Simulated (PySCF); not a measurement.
NMR parameters of W(C(NH2)Me)(CO)5

W(C(NH2)Me)(CO)5, C7H5NO5W, point group C1.

Geometry (Å), atoms numbered from 1 in this order:
```xyz
19

W    -0.0997    0.0478   -1.0045
C     0.0106    0.1445    1.2035
C     0.6127   -0.9412    2.0380
N    -0.4398    1.1551    1.9132
H     0.0519   -1.8744    1.8760
H     1.6371   -1.1434    1.6907
H     0.6361   -0.7230    3.1209
H    -0.8718    1.9527    1.4586
H    -0.3771    1.1833    2.9302
C    -0.1822   -0.0580   -3.0481
O    -0.2280   -0.1133   -4.1941
C     1.9595    0.1498   -1.0466
O     3.1050    0.1970   -1.0385
C    -2.1543   -0.0520   -0.8688
O    -3.2957   -0.1001   -0.7698
C    -0.2175    2.0927   -1.1301
O    -0.2940    3.2374   -1.2028
C     0.0121   -2.0081   -0.9348
O     0.0724   -3.1535   -0.9085
```

GIAO calculations in PySCF 2.14.0 with density-fitted response routines on the PBE0-D3(BJ)/def2-SVP structure: isolated species, scalar relativity only through the core potential, equivalent atoms averaged; basis pcSseg-1 (def2-TZVP on W).

**Question.** Give the isotropic shieldings (ppm) with KT2, PBE0.

**Answer.** 
```csv
atoms,environment,KT2,PBE0
O11,oxygen bonded to C,-88.3,-105.9
O13/O15/O17/O19,oxygen bonded to C,-57.5,-75.0
N4,"nitrogen bonded to C, 2 H",75.9,68.7
C2,"carbon bonded to C, N, W",-71.2,-104.4
C10,"carbon bonded to O, W",-16.9,-38.7
C12/C14/C16/C18,"carbon bonded to O, W",-9.4,-31.1
C3,"carbon bonded to C, 3 H",138.8,139.7
H8/H9,hydrogen on a nitrogen bonded to C,23.96,23.85
H5/H6/H7,hydrogen on a carbon bonded to C,28.46,28.46
HOMO–LUMO gap (eV),–,2.85,4.45
```

**Question.** And the chemical shifts, against references computed in the same way?

**Answer.** 
```csv
atoms,"nucleus, reference",KT2,PBE0
O11,"17O, H2O",419.0,440.5
O13/O15/O17/O19,"17O, H2O",388.1,409.5
N4,"15N, NH3",188.4,197.0
C2,"13C, TMS",254.4,288.8
C10,"13C, TMS",200.1,223.1
C12/C14/C16/C18,"13C, TMS",192.7,215.5
C3,"13C, TMS",44.4,44.8
H8/H9,"1H, TMS",7.22,7.42
H5/H6/H7,"1H, TMS",2.72,2.80
```

**Question.** Which part of the shielding of O11 depends on the functional?

**Answer.** Diamagnetic: KT2 401, PBE0 400 ppm; paramagnetic: KT2 -490, PBE0 -506 ppm. The diamagnetic part, set mainly by inner electrons, hardly moves; the paramagnetic part goes with low-lying magnetically allowed excitations and carries the spread.

W is described by an effective core potential, so it has no shielding of its own here; spin–orbit effects on the atoms bonded to it, which can be large, are absent, and the values of these neighbours are rough. The averaged H atoms aren't alike in the static structure (σ from 28 to 30 ppm); the average presumes fast exchange among these sites. Unscaled 17O shifts of doubly bonded oxygen tend to come out too high, by tens of ppm or more. Experimental scales use liquid or dissolved standards, which lie at an offset from isolated NH3 (liquid NH3: subtract about 20 ppm) and H2O (liquid H2O: subtract about 36 ppm). Unscaled 15N shifts of sp2 nitrogen often come out too high even then, by a few to some tens of ppm.

Wall-clock times with 19 atoms in the input: KT2/pcSseg-1 W:def2-TZVP NMR shielding, 47 s; PBE0/pcSseg-1 W:def2-TZVP NMR shielding, 56 s. They ran on 2 threads of Intel Xeon 6975P-C. This isn't a like-for-like benchmark. The hosts were shared, so the times are rough.
